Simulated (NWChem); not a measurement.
Species: C₃H₆BN; SMILES CB1C=NC1

```xyz
11

C     -0.0757    -2.0111     0.0434
B     -0.0071    -0.4913    -0.3153
C     -1.0260     0.6514    -0.1875
N     -0.1166     1.2758     0.5045
C      1.1020     0.6113    -0.0477
H      0.7417    -2.5733    -0.4356
H     -1.0355    -2.4855    -0.2076
H      0.0748    -2.1192     1.1331
H     -2.0886     0.9213    -0.1473
H      1.4758     1.1808    -0.9075
H      1.9092     0.4609     0.6860
```
Atoms are numbered in this order, from 1.

Level: PBE0/def2-SVP (NWChem), optimised geometry, unscaled harmonic frequencies. 

Task: List the harmonic frequencies with IR intensities, and the thermochemistry.

Result: 
| frequency (cm⁻¹) | IR intensity (km/mol) |
|---|---|
| 79 | 1.0 |
| 179 | 17.4 |
| 291 | 0.0 |
| 437 | 13.1 |
| 578 | 9.3 |
| 725 | 11.1 |
| 768 | 15.9 |
| 847 | 25.7 |
| 891 | 10.9 |
| 930 | 18.2 |
| 953 | 9.9 |
| 1062 | 24.9 |
| 1095 | 11.8 |
| 1161 | 4.0 |
| 1208 | 25.3 |
| 1292 | 11.5 |
| 1371 | 120.7 |
| 1421 | 9.4 |
| 1439 | 6.1 |
| 1455 | 15.6 |
| 1583 | 4.0 |
| 3047 | 0.5 |
| 3098 | 22.1 |
| 3132 | 4.2 |
| 3167 | 7.8 |
| 3176 | 4.0 |
| 3185 | 13.4 |

The zero-point energy is 55.1 kcal/mol and the thermal correction to the enthalpy at 298.15 K (with zero-point energy) is 59.2 kcal/mol. The heat capacity Cv comes out as 19.0 cal/(mol K), the entropy at 298.15 K and 1 atm (symmetry number 1) comes out as 74.0 cal/(mol K) and the dipole moment is 1.36 D.

Rigid rotor and harmonic oscillator; modes under 100 cm⁻¹ make the entropy uncertain.
